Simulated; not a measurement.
The numbers below are computed, except where a source is named.
Ac XXXII, 58 electrons, occupied as [Kr] 4d10 4f12 (the NIST ground configuration). Level of theory: scalar-relativistic Kohn-Sham, LDA (Slater exchange, VWN5 correlation), spin-polarised, spherical densities, finite nucleus; open shells are filled with parallel spins first (spin-orbit coupling, left out, can overturn this in heavy ions); Fermi nuclear charge, rms radius 5.6697 fm (a radial shooting solver on a logarithmic mesh with Libxc functionals).

Unscreened Slater integrals over Kohn-Sham orbitals (eV). They are taken over the spin-up orbitals. Empty in this configuration: 5s.

integral,value
"F0(4f,4f)",69.999
"F2(4f,4f)",36.594
"F4(4f,4f)",23.752
"F6(4f,4f)",17.335
"F0(4f,4d)",68.019
"F2(4f,4d)",33.991
"F4(4f,4d)",22.084
"G1(4f,4d)",36.684
"G3(4f,4d)",24.657
"G5(4f,4d)",17.920
"F0(4f,4p)",68.892
"F2(4f,4p)",34.936
"G2(4f,4p)",28.982
"G4(4f,4p)",20.867
"F0(4f,5s)",46.226
"G3(4f,5s)",5.3898
"F0(4d,4d)",67.158
"F2(4d,4d)",34.301
"F4(4d,4d)",23.217
"F0(4d,4p)",67.910
"F2(4d,4p)",34.915
"G1(4d,4p)",43.889
"G3(4d,4p)",27.869
"F0(4d,5s)",45.962
"G2(4d,5s)",5.5135
"F0(4p,4p)",68.830
"F2(4p,4p)",35.949
"F0(4p,5s)",46.201
"G1(4p,5s)",4.6009
"F0(5s,5s)",38.638

Derived for the open shells (J is the average intra-shell exchange parameter used in DFT+U). 4f: F4/F2 = 0.649, F6/F2 = 0.474, J = (286 F2 + 195 F4 + 250 F6)/6435 = 3.020 eV.

The run behind this took 0.18 s of wall time on one thread (processor not recorded).
